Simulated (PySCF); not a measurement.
Geometry:
```
atom   x (Å)   y (Å)   z (Å)
  W1  -0.026   0.013  -1.353
  N2   0.003  -0.005   1.048
  C3   0.320   1.332   1.566
  C4  -1.305  -0.420   1.572
  C5   1.020  -0.947   1.533
  H6   0.367   1.324   2.672
  H7  -0.450   2.047   1.251
  H8   1.289   1.664   1.171
  H9  -2.076   0.297   1.261
 H10  -1.567  -1.410   1.176
 H11  -1.288  -0.468   2.677
 H12   0.802  -1.959   1.168
 H13   2.012  -0.653   1.167
 H14   1.040  -0.964   2.639
 C15  -0.010  -0.016  -3.342
 O16   0.004  -0.037  -4.494
 C17   2.029   0.083  -1.398
 O18   3.174   0.130  -1.471
 C19  -2.081  -0.021  -1.449
 O20  -3.223  -0.031  -1.558
 C21  -0.088   2.066  -1.465
 O22  -0.131   3.207  -1.583
 C23   0.007  -2.044  -1.381
 O24   0.020  -3.190  -1.445
```

PySCF calculation with PBE0-D3(BJ)/def2-SVP geometry and shieldings: GIAO KT2/pcSseg-1 (def2-TZVP on W); one conformer, averaged over atoms made equivalent by symmetry, fast rotation or ring inversion, no solvent, scalar relativity only through the core potential.

Scale: 13C (σ = 183.22 ppm), 1H (σ = 31.18 ppm) against TMS; 15N (σ = 264.30 ppm) against NH3; 17O (σ = 330.66 ppm) vs H2O (reference shieldings calculated alike).

```tsv
atoms	nucleus	count	δ (ppm)
C17/C19/C21/C23	13C	4	189.2
H6/H7/H8/H9/H10/H11/H12/H13/H14	1H	9	2.62
N2	15N	1	50.2
C15	13C	1	?
O16	17O	1	404.6
O18/O20/O22/O24	17O	4	?
C3/C4/C5	13C	3	61.3
```

Estimate the values marked ?.

## Answers


- C15: 199.8 ppm, carbon bonded to O, W
- O18/O20/O22/O24: 381.2 ppm, oxygen bonded to C

W is described by an effective core potential, so it has no shielding of its own here; spin–orbit effects on the atoms bonded to it, which can be large, are absent, and the values of these neighbours are rough. Shifts are as computed, not scaled to solution data. Of 1313 compounds with measured shifts, 239 miss one by over three times the rms of a fit or turn the order of signals round; such compounds aren't used in these exercises. Unscaled 17O shifts of doubly bonded oxygen tend to come out too high, by tens of ppm or more. Experimental scales use liquid or dissolved standards, which lie at an offset from isolated NH3 (liquid NH3: subtract about 20 ppm) and H2O (liquid H2O: subtract about 36 ppm).

Time and hardware: the KT2/pcSseg-1 W:def2-TZVP NMR shielding run behind this (24 atoms in its input) took 2.9 min (wall time) on 2 threads of Intel Xeon Platinum 8259CL, with a peak memory of 2.4 GiB. The host was shared, so the time is rough.
